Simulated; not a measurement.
Reactions of `[SiH3][SiH2]C[SeH]`.

Program: an electronic-structure code. Geometries: PBE0-D4/def2-TZVP. ΔE: electronic, gas phase. CCSD(T)/CBS adds triple-zeta CCSD(T) − MP2 to the extrapolated MP2 energy (def2 sets, frozen cores). This one scheme is used for every species. Functionals use def2-TZVPP. B3LYP here is the variant with VWN-RPA as its local correlation; programs differ in this. For Se outer-core shells are correlated without core-valence functions, which leaves a few kJ/mol of doubt a bond. Scalar relativity is left out up to krypton. One conformer a species, not always the lowest.

```tsv
reaction	MP2/CBS(def2) (kJ/mol)	B3LYP-D4 (kJ/mol)	PBE0-D4 (kJ/mol)	HF/CBS(def2) (kJ/mol)	CCSD(T)/CBS(def2) (kJ/mol)
`[SiH3][SiH2]C[SeH]` + `C=C(S)Cl` → `C=C(Cl)S[SiH3]` + `[SiH3]C[SeH]`	-61	-50	-44	-60	-52
`[SiH3][SiH2]C[SeH]` + `BNCC` → `[SiH3]C[SeH]` + `BN([SiH3])CC`	-39	-28	-14	-45	-31
`[SiH3][SiH2]C[SeH]` + `CN[SiH](N)F` → `N[SiH](F)[SiH2][SiH3]` + `CNC[SeH]`	153	134	127	146	143
`[SiH3][SiH2]C[SeH]` + NH₃ → `N[SiH2]C[SeH]` + SiH₄	-56	-51	-38	-73	-50
`[SiH3][SiH2]C[SeH]` → `C[SiH2][SiH2][SeH]`	-114	-111	-115	-116	-111
`[SiH3][SiH2]C[SeH]` + `O[Si](O)(F)F` → `O[Si](F)(F)O[SiH3]` + `[SiH3]C[SeH]`	-106	-103	-82	-141	-101
`[SiH3][SiH2]C[SeH]` + H₂S → `[SiH3][SiH2]CS` + H₂Se	17	11	10	6	14
`[SiH3][SiH2]C[SeH]` + `OCS` → `[SiH3]OCS` + `[SiH3]C[SeH]`	-91	-86	-67	-114	-84
`[SiH3][SiH2]C[SeH]` + H₂ → `[SiH3]C[SeH]` + SiH₄	-15	-18	-8	-55	-16
`[SiH3][SiH2]C[SeH]` + `C=N` → `C=NC[SeH]` + `[SiH3][SiH3]`	56	45	49	40	53
```

Largest T1 diagnostic: 0.013, for `N[SiH](F)[SiH2][SiH3]`.

Wall-clock times of runs on species here (2 to 15 atoms): PBE0-D4/def2-TZVPP single point (24 runs), 0.05 to 7 s each; B3LYP-D4/def2-TZVPP single point (24 runs), 0.1 to 12 s each; CCSD(T)/def2-TZVPP single point (24 runs), 0.1 s to 24 min each; PBE0-D4/def2-TZVP vibrational analysis (18 runs), 0.15 s to 7.2 min each. They ran on 2 to 4 threads of various AMD EPYC, Arm Neoverse and Intel Xeon processors (where recorded). Some hosts were shared, and the program was a development build.
